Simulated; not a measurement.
Neutral meitnerium, configuration [Rn] 5f14 6d7 7s2 (a chosen configuration; the ground configuration is not known). Calculated with a radial shooting solver on a logarithmic mesh with Libxc functionals: scalar-relativistic Kohn-Sham, r2SCAN, spin-polarised, spherical densities, finite nucleus; open shells are filled with parallel spins first (spin-orbit coupling, left out, can overturn this in heavy ions); meta-GGA in the generalised Kohn-Sham scheme; Fermi nuclear charge, rms radius 6.02 fm (estimated from 0.836 A^(1/3) + 0.57 fm).

Normalised radial functions P(r) = r R(r), r in bohr:

```
   r/bohr * 5f up, o 5f down, + 6d up (the largest magnitude, 1.26, reaches the edge; | marks zero, & curves that meet)
 0.000862                             &
 0.001187                             &
 0.001622                             &
 0.002216                             &
 0.003027                             &
 0.004135                             &
 0.005695                             &
  0.00778                             &
  0.01063                             &
  0.01452                             &
  0.01984                             &+
  0.02732                             &+
  0.03732                             |&+
  0.05099                             | & +
  0.06965                             |   &
  0.09592                             |  +    &
    0.131                            +|            &
    0.179                        +    |              &
   0.2446                        +    |         &
   0.3341                          &  |+
   0.4601          &                  |       +
   0.6286  &                          |    +
   0.8588      &                 +    |
    1.173               &             |
    1.603            +          &     |
    2.207               +           & |
    3.016                     +       &
     4.12                         +   &
    5.628                            +&
    7.689                             &
```

5f up: eigenvalue -50.933 eV, 1 radial node at r = 0.316 bohr, <r> = 0.776 bohr, 90 % of the charge inside 1.18 bohr. 5f down: eigenvalue -50.580 eV, 1 radial node at r = 0.316 bohr, <r> = 0.773 bohr, 90 % of the charge inside 1.18 bohr. 6d up: eigenvalue -6.989 eV, 3 radial nodes at r = 0.123, 0.315, 0.752 bohr, <r> = 1.95 bohr, 90 % of the charge inside 3.00 bohr.

The run behind this took 0.45 s of wall time on one thread of Arm Neoverse N1. The host was shared with other jobs, which can slow a run.
